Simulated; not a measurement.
Reactions of C2H5GaO, SMILES `[CH3][GaH][CH]=O`.

Calculated with an electronic-structure code (gas phase, PBE0-D4/def2-TZVP geometries, no zero-point term in ΔE). CBS: MP2 limit from def2 TZ/QZ plus the TZ coupled-cluster correction, frozen cores. This one scheme is used for every species, atoms too. Functionals use def2-TZVPP. No spin–orbit coupling; open shells (•) take unrestricted orbitals. Spin–orbit coupling would lower the free atoms: a little for C, O; clearly for Ga. Elements past krypton have def2 core potentials. Bonds to Ga, Te are less sure, by a few kJ/mol each and by 10 to 20 or more in all where they break to atoms, as the def2 sets lack core-valence functions. Scalar relativity is left out up to krypton. Each species was taken in one conformer, which may not be the lowest. Close contacts that the SMILES don't draw, and that count in the energies: Ga···O 2.46 Å in `[CH2]1O[CH2][GaH]1`.

```csv
reaction,r2SCAN-D4 (eV),CCSD(T)/CBS(def2) (eV)
`[CH3][GaH][CH]=O` + `N=C[SiH3]` → `[CH3][GaH]/[N]=C\[SiH3]` + `C=O`,-0.61,-0.60
`[CH3][GaH][CH]=O` + NH₃ → `[CH3][GaH][NH2]` + `C=O`,-0.74,-0.81
`[CH3][GaH][CH]=O` + `NC[TeH]` → `CNC[TeH]` + `O=[CH][GaH2]`,0.64,0.67
`[CH3][GaH][CH]=O` + `SS` → `[CH3][GaH][S]S` + `C=O`,-1.28,-1.31
`[CH3][GaH][CH]=O` + H–F → `O=[CH][GaH][F]` + CH₄,-1.25,-1.08
`[CH3][GaH][CH]=O` + `O=CO` → `O=COC=O` + `[CH3][GaH2]`,-0.05,0.06
`[CH3][GaH][CH]=O` → 2 C• + Ga• + 5 H• + O•,32.97,32.87
`[CH3][GaH][CH]=O` + CH₃NH₂ → `C[NH][GaH][CH3]` + `C=O`,-0.77,-0.84
`[CH3][GaH][CH]=O` → `[CH2]1O[CH2][GaH]1`,0.94,0.96
`[CH3][GaH][CH]=O` + NH₃ → `[NH2][GaH][CH]=O` + CH₄,-0.75,-0.72
```

Largest T1 diagnostic: 0.017, for `O=COC=O`.

Wall times of runs on species here (2 to 13 atoms): PBE0-D4/def2-TZVPP single point (21 runs), 0.15 to 5.5 s each on 2 to 4 threads, plus one NVIDIA H100 GPU for one of the runs; PBE0-D4/def2-TZVP vibrational analysis (19 runs), 1.2 s to 3.1 min each on 2 to 4 threads. They ran on various AMD EPYC, Arm Neoverse and Intel Xeon processors (where recorded). Some hosts and some GPUs were shared with other jobs. The program was a development build.
